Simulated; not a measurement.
Problem. U XXXVI, 57 electrons, occupied as [Kr] 4d10 4f11. Calculated with a radial shooting solver on a logarithmic mesh with Libxc functionals: non-relativistic Kohn-Sham, LB94 model potential, spin-polarised, spherical densities, point nucleus; open shells are filled with parallel spins first (spin-orbit coupling, left out, can overturn this in heavy ions); relativity is left out, which matters for an element this heavy. Some entries of the table are withheld. Estimate them.

orbital  occ.  eigenvalue (hartree)  <r^2> (bohr^2)
1s down     1             -3743.813       0.0003603
1s up       1             -3743.813       0.0003603
2s down     1             -685.4024        0.005527
2s up       1             -685.3950        0.005527
2p down     3             -664.9103        0.004055
2p up       3             -664.9049        0.004055
3s up       1             -204.2810         0.03310
3s down     1             -204.2260         0.03307
3p up       3             -194.2189         0.03016
3p down     3             -194.1746         0.03013
3d up       5             -175.3971         0.02279
3d down     5             -175.3767         0.02276
4s up       1             -80.56425          0.1429
4s down     1             -80.38911          0.1431
4p up       3             -75.88834          0.1422
4p down     3             -75.71160          0.1424
4d up       5             -67.21270          0.1379
4d down     5             -67.03226          0.1381
4f up       7             -55.38492          0.1214
4f down     4             -55.20974          0.1216
5s up       0             -43.03647          0.4607
5s down     0             -42.96559          0.4617
5p up       0             -40.90807             (1)
5p down     0             -40.83889             (2)

Solution. 
(1) 5p up <r^2> (bohr^2): 0.4745
(2) 5p down <r^2> (bohr^2): 0.4756

Timing: the calculation behind this took 0.18 s of wall time on one thread (processor not recorded).
